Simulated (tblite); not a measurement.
Compound: C8H16NP.
Cartesian coordinates in Å at the GFN2-xTB level; atoms count from 1:
```
atom  x, y, z in Å
C1     2.4844    1.2878    0.6342
C2     1.5716    0.1069    0.3549
C3     2.2696   -1.2051   -0.0440
C4     1.3983   -1.5442   -1.2631
P5     0.6107    0.1644   -1.2972
N6    -1.0151   -0.2159   -0.9778
C7    -1.4833   -0.9786    0.1690
C8    -2.1382    0.0351    1.1325
C9    -2.2381    1.3329    0.3155
C10   -1.9830    0.8601   -1.1175
H11    3.0903    1.1044    1.5219
H12    3.1510    1.4626   -0.2080
H13    1.8975    2.1905    0.7978
H14    0.8949   -0.0354    1.2027
H15    3.3044   -1.0227   -0.3334
H16    2.2672   -1.9697    0.7351
H17    0.6637   -2.3272   -1.0782
H18    1.9565   -1.8028   -2.1622
H19   -0.6743   -1.5386    0.6351
H20   -2.2332   -1.6954   -0.1861
H21   -3.1220   -0.3155    1.4417
H22   -1.5345    0.1783    2.0281
H23   -1.4523    2.0306    0.6083
H24   -3.2013    1.8264    0.4266
H25   -2.9035    0.4504   -1.5500
H26   -1.6024    1.6431   -1.7726
```

Computed with GFN2-xTB (tblite): harmonic, unscaled wavenumbers at the GFN2-xTB geometry, gas phase. Against measured fundamentals such values can be off by several per cent, at times by over 20. One conformer, not necessarily the lowest.

Harmonic wavenumbers (cm⁻¹): 26.0, 59.6, 71.9, 118.0, 170.2, 195.8, 213.9, 251.2, 328.4, 346.6, 405.1, 508.4, 553.1, 616.4, 651.0, 719.8, 729.9, 759.6, 826.1, 875.7, 879.4, 924.7, 958.2, 966.9, 987.7, 994.3, 1000.8, 1022.8, 1031.0, 1092.0, 1093.6, 1122.7, 1135.6, 1145.6, 1171.7, 1173.8, 1181.0, 1186.0, 1207.2, 1210.3, 1253.2, 1264.8, 1287.0, 1292.3, 1304.1, 1308.8, 1309.9, 1408.5, 1449.6, 1472.3, 1481.1, 1484.5, 1490.9, 1497.1, 1502.1, 1504.5, 2907.1, 2911.5, 2923.2, 2961.1, 2980.1, 2981.5, 2990.1, 2995.1, 2996.4, 2999.0, 3000.3, 3005.0, 3009.4, 3015.5, 3019.4, 3026.9.

A = 1898, B = 830.1, C = 766.1 MHz; mass 157.102 u (most abundant isotopes); point group C1, symmetry number 1.

What is the zero-point energy?

½Σν̃ = 49972 cm⁻¹ = 597.80 kJ/mol.

Entropy at 350 K, 1 bar (ideal gas, RRHO, classical rotation)?

Translation 175.26, rotation 127.38, vibration 170.63: S = 473.3 J/(mol K).

And Cp and H(350 K) − H(0)?

Cp = 213.98 J/(mol K), of which vibrations give 180.72 (their classical limit is 72 R = 598.6); H(350 K) − H(0) = 41.96 kJ/mol without the zero-point energy, 30.32 from vibrations.

How do the functions run with temperature in this model?

| T (K) | S (J/(mol K)) | Cp (J/(mol K)) | H − H(0) (kJ/mol) | G − H(0) (kJ/mol) | ln q(vib) |
| --- | --- | --- | --- | --- | --- |
| 100 | 309.0 | 84.9 | 5.96 | -24.94 | 2.60 |
| 200 | 380.7 | 127.9 | 16.55 | -59.59 | 5.68 |
| 300 | 442.7 | 183.5 | 32.02 | -100.78 | 8.62 |
| 500 | 564.1 | 297.5 | 80.54 | -201.52 | 14.65 |
| 800 | 730.9 | 410.8 | 188.33 | -396.39 | 23.89 |
| 1000 | 828.1 | 459.9 | 275.66 | -552.48 | 29.85 |

q(vib) and H(0) count from the zero-point level.

What must be added to the electronic energy to get the Gibbs energy at 350 K and 1 bar?

ZPE + [H(350 K) − H(0)] − T·S = 597.80 + 41.96 − 165.64 = 474.12 kJ/mol.

Which modes carry the vibrational entropy at 350 K?

26.0 cm⁻¹: 26.91; 59.6 cm⁻¹: 20.03; 71.9 cm⁻¹: 18.48; 118.0 cm⁻¹: 14.41; 170.2 cm⁻¹: 11.45; 195.8 cm⁻¹: 10.34 J/(mol K); the other 66 give 69.01 together.

Hindered rotation and anharmonicity are outside this model. Other conformers, if any are populated, would add a mixing term that is left out. The structure is chiral; the term R ln 2 for an equal mix with its mirror image is left out.

The GFN2-xTB harmonic vibrations run behind this (26 atoms in its input) took 1.2 s (wall time) on one thread of Arm Neoverse V2. The host was shared with other jobs, which can slow a run.
